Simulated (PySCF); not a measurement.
C3H8GaN (SMILES CC#N.[CH3][GaH2]), singlet, geometry from GFN2-xTB (such geometries of metal compounds can be far from the true shape), with bond 5-4 at 1.8 times its length; CASCI(4,6)+NEVPT2/STO-3G (PySCF).

The PySCF input:
```python
from pyscf import gto, scf, mcscf, mrpt
import numpy

mol = gto.M(
    atom='''
Ga   -1.06069805    0.27550831    0.16290036
H    -1.47830687   -0.92827758    1.04032030
H    -1.54922655    0.14585704   -1.29949225
C    -0.65690644    2.06302878    0.97007289
H    -2.29764282    3.03904334    1.46087522
H    -0.10119866    2.70439466    0.27627130
H    -0.05752493    1.96976961    1.88302654
C     2.81801056   -1.86011435   -0.95520653
C     1.67262174   -1.10775502   -0.56494061
N     0.75765387   -0.49246382   -0.24647782
H     3.72063914   -1.37588337   -0.58227318
H     2.86066462   -1.91914948   -2.04285890
H     2.74908701   -2.86643741   -0.54185537
''',
    basis='sto-3g',
    verbose=3,
)

mf = scf.RHF(mol)
mf.kernel()
mc = mcscf.CASCI(mf, 6, 4)
mc.fix_spin_(ss=0.0)
mc.kernel()
occ = numpy.linalg.eigvalsh(mc.fcisolver.make_rdm1(mc.ci, mc.ncas, mc.nelecas))[::-1]
ss = mc.fcisolver.spin_square(mc.ci, mc.ncas, mc.nelecas)[0]
print('natural occupations', occ.round(4), ' <S^2>', round(ss, 4))
e2 = mrpt.NEVPT(mc).kernel()
print('E(NEVPT2) = %.10f' % (mc.e_tot + e2))
```

It wrote (shortened):

```
converged SCF energy = -2071.26490917586
CASCI E = -2071.27029275001  E(CI) = -6.26582790172097  S^2 = 0.0000000
natural occupations [1.9994e+00 1.9881e+00 1.0400e-02 1.5000e-03 5.0000e-04 0.0000e+00]  <S^2> 0.0

WARN: Active orbitals [5] (occs = [8.85225385e-07]) are canonicalized with external orbitals

Sr    (-1)',   E = -0.00306837040773
Si    (+1)',   E = -0.02769436073780
Sijrs (0)  ,   E = -0.12067640714682
Sijr  (+1) ,   E = -0.08757344941000
Srsi  (-1) ,   E = -0.00495223514523
Srs   (-2) ,   E = -0.00075867447802
Sij   (+2) ,   E = -0.07922421021323
Sir   (0)' ,   E = -0.01228103700906
Nevpt2 Energy = -0.336228744547880
E(NEVPT2) = -2071.6065214946
```
